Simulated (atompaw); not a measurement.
# How hard is this In (Z = 49) PAW (atompaw) potential?

```
Element                 : indium (In)
Generator               : atompaw 4.2.0.5
Type                    : PAW
Functional              : LDA (PW92)
Relativity              : scalar-relativistic
Frozen core             : [Kr]
Valence charge          : 13
Reference configuration : 4d10 5s2 5p1
Partial waves           : 5s (bound): rc 2.05 bohr; 5s channel at 0.55 Ry: rc 2.05 bohr; 5p (bound): rc 2.30 bohr; 5p channel at 1.45 Ry: rc 2.20 bohr; 4d (bound): rc 2.30 bohr; 4d channel at 0.3 Ry: rc 1.90 bohr; 4f channel at 0.4 Ry: rc 2.30 bohr; 4f channel at 1.6 Ry: rc 2.30 bohr
Local potential         : troulliermartins scheme with l = 4 at -0.5 Ry, radius 1.65 bohr
Core correction         : smooth core density matched at 1.25 bohr
Augmentation charge     : sinc compensation charge, radius 1.75 bohr; PAW radius 2.30 bohr; waves and projectors: custom polynom2 7 10 vanderbiltortho
```

The pseudo-atom Hamiltonian at the reference potential is diagonalised in spherical Bessel functions j_l(qr) that vanish at 20 bohr, with q² up to the cutoff. All-electron valence levels (Ry): 5s -0.6234, 5p -0.1983, 4d -1.3757.

Task: How do the lowest levels (Ry) of each channel move with the cutoff, and are there ghosts?

Result:

| cutoff (Ry) | s #1 | s #2 | p #1 | d #1 | d #2 | f #1 | Σ f·Δε (mRy) |
| --- | --- | --- | --- | --- | --- | --- | --- |
| 8 | -4.6486 | -0.5916 | -0.1974 | -1.2962 | 0.0470 | 0.1022 | 859.4 |
| 10 | -10.2267 | -0.6186 | -0.1980 | -1.3551 | 0.0465 | 0.1022 | 215.8 |
| 15 | -16.7962 | -0.6233 | -0.1983 | -1.3736 | 0.0461 | 0.1022 | 21.8 |
| 18 | -18.0509 | -0.6234 | -0.1983 | -1.3738 | 0.0460 | 0.1022 | 18.8 |
| 25 | -18.3622 | -0.6234 | -0.1983 | -1.3752 | 0.0460 | 0.1022 | 4.9 |
| 30 | -18.3805 | -0.6234 | -0.1983 | -1.3754 | 0.0460 | 0.1022 | 2.7 |
| 35 | -18.3817 | -0.6234 | -0.1983 | -1.3755 | 0.0460 | 0.1022 | 2.4 |
| 45 | -18.3980 | -0.6234 | -0.1983 | -1.3756 | 0.0460 | 0.1022 | 1.5 |
| 50 | -18.4087 | -0.6234 | -0.1983 | -1.3756 | 0.0460 | 0.1022 | 1.3 |
| 60 | -18.4156 | -0.6234 | -0.1983 | -1.3756 | 0.0460 | 0.1022 | 0.8 |
| 70 | -18.4170 | -0.6234 | -0.1983 | -1.3756 | 0.0460 | 0.1022 | 0.7 |
| 400 | -18.4172 | -0.6234 | -0.1983 | -1.3757 | 0.0460 | 0.1022 | 0.0 |

Result: ghost state, extra bound levels that the all-electron valence spectrum of the same l lacks: s at -250.6 eV (a true bound ghost makes a file unfit for plane-wave use); 10 mRy is reached at 25 Ry and 1 mRy at 55 Ry.

Cost: the atompaw run behind this needed 6.3 s on one thread (processor not recorded).
